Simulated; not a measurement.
A set of 12 reactions (hydrogenolysis), with CCSD(T)/CBS values in kJ/mol:

```csv
reaction,ΔE
`C[CH2][AlH][OH]` + H₂ → `C[CH2][AlH2]` + H₂O,125.0
`C[CH]1[GeH2][B]1F` + H₂ → `F[B]1[CH2][GeH2]1` + CH₄,-67.1
`BO[Si](C)(F)S` + H₂ → `BO[SiH](C)F` + H₂S,44.0
`B[SiH]1[C@@H](F)[C@@H]1F` + H₂ → `B[Si@@H]1C[C@H]1F` + H–F,-130.7
`Cl[CH2][AlH][SeH]` + H₂ → `[AlH2][CH2]Cl` + H₂Se,119.2
`O=C[C]1=[N][AlH]1` + H₂ → `[CH]1=[N][AlH]1` + `C=O`,-9.9
`NC(F)=[Se]` + H₂ → `NC=[Se]` + H–F,-80.3
`CC1(F)C=C1[SiH3]` + H₂ → `FC1C=C1[SiH3]` + CH₄,-49.5
`IB1C[SiH2]1` + H₂ → `B1C[SiH2]1` + HI,54.6
`B[O][GeH2][F]` + H₂ → `B[O][GeH3]` + H–F,46.3
`[SiH3]OB(Cl)Br` + H₂ → `ClBBr` + `O[SiH3]`,113.9
`C[SiH]([SiH3])BN` + H₂ → `NB[SiH2][SiH3]` + CH₄,-32.8
```

Computed with an electronic-structure code on PBE0-D4/def2-TZVP structures; ΔE is electronic, products minus reactants. CCSD(T)/CBS is the MP2 limit (def2-TZVPP, def2-QZVPP) plus CCSD(T) − MP2 in def2-TZVPP, frozen cores. This one scheme is used for every species. DFT in def2-TZVPP. B3LYP here is the variant with VWN-RPA as its local correlation; programs differ in this. def2 core potentials past Kr. For Br, Ge, I, Se outer-core shells are correlated without core-valence functions, which leaves a few kJ/mol of doubt a bond. Scalar relativity is left out up to krypton. Each species was taken in one conformer, which may not be the lowest.

(1) Give the mean, mean absolute and largest difference (level minus CCSD(T)/CBS, kJ/mol) for: PBE-D4, r2SCAN-D4, PBE0-D4, B3LYP-D4, ωB97M-V, B2PLYP, PBE, PBE0, MP2/def2-TZVPP, SCS-MP2/def2-TZVPP, MP2/def2-QZVPP, SCS-MP2/def2-QZVPP, HF/CBS(def2), MP2/CBS(def2). (Estimate.)

The largest T1 diagnostic in the set is 0.019, for `[CH]1=[N][AlH]1` (customary mark 0.02).

CCSD(T)/CBS is a level of theory with its own doubt, and the functionals carry their triple-zeta basis error, so these figures describe this set and don't rank the functionals.

Results:

(1) Computed: 
```json
{"level": "PBE-D4", "mean": "4.6", "mean absolute": "5.2", "largest": "19.4"}
{"level": "r2SCAN-D4", "mean": "6.4", "mean absolute": "6.6", "largest": "23.7"}
{"level": "PBE0-D4", "mean": "0.6", "mean absolute": "3.6", "largest": "12.1"}
{"level": "B3LYP-D4", "mean": "1.9", "mean absolute": "5.5", "largest": "15.7"}
{"level": "ωB97M-V", "mean": "1.3", "mean absolute": "5.1", "largest": "17.1"}
{"level": "B2PLYP", "mean": "-2.1", "mean absolute": "6.5", "largest": "-9.1"}
{"level": "PBE", "mean": "-0.2", "mean absolute": "6.3", "largest": "18.0"}
{"level": "PBE0", "mean": "-3.7", "mean absolute": "6.8", "largest": "10.9"}
{"level": "MP2/def2-TZVPP", "mean": "4.1", "mean absolute": "5.0", "largest": "10.3"}
{"level": "SCS-MP2/def2-TZVPP", "mean": "0.0", "mean absolute": "2.7", "largest": "7.5"}
{"level": "MP2/def2-QZVPP", "mean": "4.7", "mean absolute": "5.9", "largest": "12.6"}
{"level": "SCS-MP2/def2-QZVPP", "mean": "0.5", "mean absolute": "2.0", "largest": "7.1"}
{"level": "HF/CBS(def2)", "mean": "-15.1", "mean absolute": "17.5", "largest": "-30.7"}
{"level": "MP2/CBS(def2)", "mean": "5.2", "mean absolute": "6.7", "largest": "14.5"}
```

Wall times of runs on species here (2 to 15 atoms): PBE-D4/def2-TZVPP single point (33 runs), 0.1 to 4 s each on 2 to 4 threads, plus one NVIDIA H100 GPU for one of the runs; B3LYP-D4/def2-TZVPP single point (33 runs), 0.1 to 8 s each on 2 to 4 threads, plus one NVIDIA H100 GPU for one of the runs; CCSD(T)/def2-QZVPP single point (8 runs), 0.15 to 8 s each on 2 threads; wB97M-V/def2-TZVPP single point (33 runs), 0.15 to 20 s each on 2 to 4 threads, plus one NVIDIA H100 GPU for one of the runs; PBE0-D4/def2-TZVP relaxation (33 runs), 0.15 s to 1.8 min each on 2 to 4 threads, plus one NVIDIA H100 GPU for one of the runs; PBE0-D4/def2-TZVP vibrational analysis (24 runs), 0.15 s to 2.9 min each on 2 to 4 threads. They ran on various AMD EPYC, Arm Neoverse and Intel Xeon processors (where recorded). Some hosts and some GPUs were shared with other jobs. The program was a development build.
